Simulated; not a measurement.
The same group exchange along the group Sc, Y.

Calculated with an electronic-structure code (gas phase, PBE0-D4/def2-TZVP geometries, no zero-point term in ΔE). CBS: MP2 limit from def2 TZ/QZ plus the TZ coupled-cluster correction, frozen cores. DFT in def2-TZVPP. def2 core potentials past Kr. For Sc, Y outer-core shells are correlated without core-valence functions, which leaves a few kJ/mol of doubt a bond. Scalar relativity is left out up to krypton. One conformer a species, not always the lowest.

| reaction | CCSD(T)/CBS(def2) (eV) |
| --- | --- |
| `[NH2][Sc]([NH2])[NH2]` + `CCNCN` → `[CH3][Sc]([NH2])[NH2]` + `NCNCN` | 1.41 |
| `[NH2][Y]([NH2])[NH2]` + `CCNCN` → `[CH3][Y]([NH2])[NH2]` + `NCNCN` | ? |

Task: Fill in the missing values. (An estimate is asked.)

Result: the program gave: `[NH2][Y]([NH2])[NH2]` + `CCNCN` → `[CH3][Y]([NH2])[NH2]` + `NCNCN`: +1.43 eV.

Largest T1 diagnostic: 0.014, for `[NH2][Sc]([NH2])[NH2]`.

Wall-clock times of runs on species here (10 to 15 atoms): PBE0-D4/def2-TZVPP single point (6 runs), 2.1 to 3.3 s each; CCSD(T)/def2-TZVPP single point (6 runs), 2 to 14 min each. They ran on 4 threads of Arm Neoverse V1 or Arm Neoverse V2. The hosts were shared, and the program was a development build.
